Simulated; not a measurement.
Cost and result up the ladder for cis-ZrF2(amdMe)2 (C8H18F2N4Zr) (33 atoms). The state is a singlet with charge 0. Geometry: PBE-D4/def2-SVP.

```xyz
33

Zr   -0.919    0.779    0.980
F    -2.782    1.328    0.839
F    -0.480    1.498    2.733
N    -0.632    0.950   -1.260
C    -1.236    0.578   -2.513
C     0.395    1.804   -1.161
C     1.113    2.375   -2.356
N     0.685    2.095    0.117
C     1.803    2.897    0.543
H    -1.722    1.437   -3.035
H    -2.024   -0.179   -2.331
H    -0.509    0.129   -3.231
H     0.464    3.121   -2.864
H     1.331    1.582   -3.098
H     2.058    2.874   -2.075
H     1.766    3.000    1.645
H     1.790    3.927    0.117
H     2.791    2.444    0.287
N    -1.561   -1.346    1.104
C    -2.771   -2.127    1.138
C    -0.318   -1.866    1.086
C    -0.021   -3.341    1.161
N     0.615   -0.916    1.019
C     2.031   -1.172    1.029
H    -2.881   -2.800    0.255
H    -3.640   -1.441    1.135
H    -2.854   -2.762    2.051
H     0.889   -3.596    0.585
H    -0.866   -3.949    0.790
H     0.166   -3.631    2.217
H     2.574   -0.221    0.867
H     2.355   -1.876    0.226
H     2.390   -1.593    1.999
```

The program on 2 threads of AMD EPYC 7R13 on a shared host and a share (18 GiB) of an NVIDIA H100 80GB HBM3. Times are rough, and most runs start from the orbitals of an earlier one. CAM-B3LYP-D4/def2-TZVP serves as the yardstick here, not as an exact answer. Differences are given only for rows in sets of like size (and for xTB, whose basis is part of the method), since another set adds its own error. Binding counts from free atoms at the same level (Zr triplet, F doublet, N quartet, C triplet, H doublet; other spins of the atoms weren't run), without zero-point energy or a counterpoise term.

In the def2 sets Zr takes a core potential; there is no spin–orbit coupling. LC-ωPBE has ω = 0.4 bohr⁻¹. Correlated methods freeze 14 core orbitals; core or outer-core shells of Zr are correlated, in sets that lack core-valence functions. The rows differ in basis, and correlated rows in double-zeta sets carry the largest basis error. Single mean-field runs in def2-TZVP are fitted with def2-universal-jkfit.

Correlated methods converge slowly with the basis, most of all in double-zeta sets.

| level | functions | wall time |
| --- | --- | --- |
| PBE0-D4/def2-SVP | 317 | 3.1 s |
| LC-ωPBE/def2-TZVP | 582 | 3.3 s |
| CAM-B3LYP-D4/def2-TZVP | 582 | 3.7 s |
| MP2/def2-TZVP | 582 | 4.3 s |
| PBE0-D4/def2-TZVP (with forces) | 582 | 5.5 s |
| B97M-V/def2-TZVP | 582 | 6 s |
| CCSD(T)/def2-SVP | 317 | 35 s |

**Question.** Estimate what each level gives for the binding energy per atom (eV).

**Answer.** 
| level | binding energy per atom (eV) | difference from CAM-B3LYP-D4/def2-TZVP (eV) | remarks |
| --- | --- | --- | --- |
| PBE0-D4/def2-SVP | 4.46 | – | – |
| LC-ωPBE/def2-TZVP | 4.37 | -0.02 | – |
| CAM-B3LYP-D4/def2-TZVP | 4.39 | 0.00 | – |
| MP2/def2-TZVP | 4.30 | -0.09 | test for broken spin undecided |
| PBE0-D4/def2-TZVP (with forces) | 4.39 | 0.00 | – |
| B97M-V/def2-TZVP | 4.36 | -0.03 | – |
| CCSD(T)/def2-SVP | 4.19 | – | – |
